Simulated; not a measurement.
Reactions of C$_{5}$H$_{7}$F (`C=C=C(F)CC`).

Program: an electronic-structure code. Geometries: PBE0-D4/def2-TZVP. ΔE: electronic, gas phase. CCSD(T)/CBS adds triple-zeta CCSD(T) − MP2 to the extrapolated MP2 energy (def2 sets, frozen cores). This one scheme is used for every species. DFT in def2-TZVPP. B3LYP here is the variant with VWN-RPA as its local correlation; programs differ in this. For Ge outer-core shells are correlated without core-valence functions, which leaves a few kJ/mol of doubt a bond. Scalar relativity is left out up to krypton. Each species was taken in one conformer, which may not be the lowest.

```
                                                                    reaction  HF/CBS(def2) (kJ/mol)  B3LYP-D4 (kJ/mol)
`C=C=C(F)CC` + `O[SiH](F)[NH][GeH3]` → `C[N]([GeH3])[SiH](O)F` + `C=C=C(C)F`                     45                 35
                                                `C=C=C(F)CC` → `CC1=C(F)C1C`                     95                 90
                                         `C=C=C(F)CC` + H₂ → `C=C=CCC` + H–F                   -110                -93
                                                  `C=C=C(F)CC` → `FC1C=CCC1`                   -127               -112
                                     `C=C=C(F)CC` + NH₃ → `C=C=C(N)F` + `CC`                     17                 18
                                                `C=C=C(F)CC` → `CC1=C(F)CC1`                    -36                -31
                                                 `C=C=C(F)CC` → `CC=C=C(C)F`                    -13                -14
                                         `C=C=C(F)CC` + H₂ → `C=C=CF` + `CC`                    -59                -39
                                   `C=C=C(F)CC` + `C=C` → `C=CCC` + `C=C=CF`                     11                 12
                                                 `C=C=C(F)CC` → `C=CC(=C)CF`                    -66                -53
```

Q: Give the CCSD(T)/CBS values in the same order. (Best estimate.)

A: the program gave: 40, 82, -107, -133, 29, -46, -11, -35, 13, -61 kJ/mol.

Largest T1 diagnostic: 0.013, for `C=C=CF`.

Wall-clock times of runs on species here (2 to 14 atoms): PBE0-D4/def2-TZVPP single point (18 runs), 0.05 to 12 s each on 2 to 4 threads, plus one NVIDIA H100 GPU for one of the runs; CCSD(T)/def2-TZVPP single point (18 runs), 0.1 s to 11 min each on 2 to 4 threads, plus one NVIDIA H100 GPU for 2 of the runs. They ran on various AMD EPYC and Arm Neoverse processors (where recorded). Some hosts and some GPUs were shared, so the times are rough. The program was a development build.
